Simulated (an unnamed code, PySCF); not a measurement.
Molecule: AsF$_{3}$, net charge 0, triplet state. SMILES of the parent species: [As](F)(F)F
Geometry: optimised at B3LYP-D3(BJ)/def2-TZVP (unnamed code).

Dipole moments at this geometry, in debye (magnitudes).

```json
[
 {"level": "SVWN5/def2-TZVPD", "program": "unnamed code", "dipole (D)": "0.71"},
 {"level": "PBE/def2-TZVPD", "program": "unnamed code", "dipole (D)": "0.71"},
 {"level": "revPBE/def2-TZVPD", "program": "unnamed code", "dipole (D)": "0.70"},
 {"level": "B3LYP/def2-TZVPD", "program": "unnamed code", "dipole (D)": "0.84"},
 {"level": "BHLYP/def2-TZVPD", "program": "unnamed code", "dipole (D)": "0.95"},
 {"level": "TPSSh/def2-TZVPD", "program": "PySCF", "dipole (D)": "0.76"},
 {"level": "r2SCANh/def2-TZVPD", "program": "unnamed code", "dipole (D)": "0.78"},
 {"level": "LC-wPBE/def2-TZVPD", "program": "unnamed code", "dipole (D)": "…"},
 {"level": "wB97M-V/def2-TZVPD", "program": "unnamed code", "dipole (D)": "0.83"},
 {"level": "CCSD(T)/aug-cc-pVDZ", "program": "unnamed code", "dipole (D)": "…"}
]
```

Question: Fill in the missing entries.

Answer: 
- LC-wPBE/def2-TZVPD, dipole (D): 0.82
- CCSD(T)/aug-cc-pVDZ, dipole (D): 0.83
